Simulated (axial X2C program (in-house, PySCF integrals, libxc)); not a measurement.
Which molecule has these constants?

Calculated with an axial X2C code built on PySCF integrals, spin-free (one-electron X2C) or two-component (2c: spin–orbit coupling with atomic mean-field Coulomb and Gaunt terms, which also bring small scalar terms), in Dyall basis sets with cores contracted in-house; open shells are unrestricted.

A two-component PBE0 calculation in a Dyall 3-zeta basis gave Re = 2.178 Å, ωe = 386.0 cm⁻¹, Ω = 1/2.

Which molecule is it?
A. AsAt⁺
B. AsBr⁺
C. AsF⁺

B. The others have AsF⁺ 1.659 Å and 832.6 cm⁻¹ (Ω = 1/2); AsAt⁺ 2.505 Å and 240.8 cm⁻¹ (Ω = 1/2).

Each entry is the lowest single determinant of a limited PBE0 search at one distance. De goes to single-determinant-based atoms at the same level (for ions the charge split of lowest energy) and is withheld (n/a) where an atom does not fit its ground term or J level. Main or longest-lived isotopes. One determinant is a doubtful description, or other states lie close, for AsBr⁺, AsAt⁺; these need not be ground states, and all values refer to the states named. The functionals have no current term, which raises determinants with orbital currents.

Run times: 3 timed runs behind this (inputs of 2 atoms) took 4.8 to 10 s of wall time each, on one thread of Intel Xeon 6975P-C (Granite Rapids) or Intel Xeon at 2.3 GHz. The hosts were shared with other jobs.
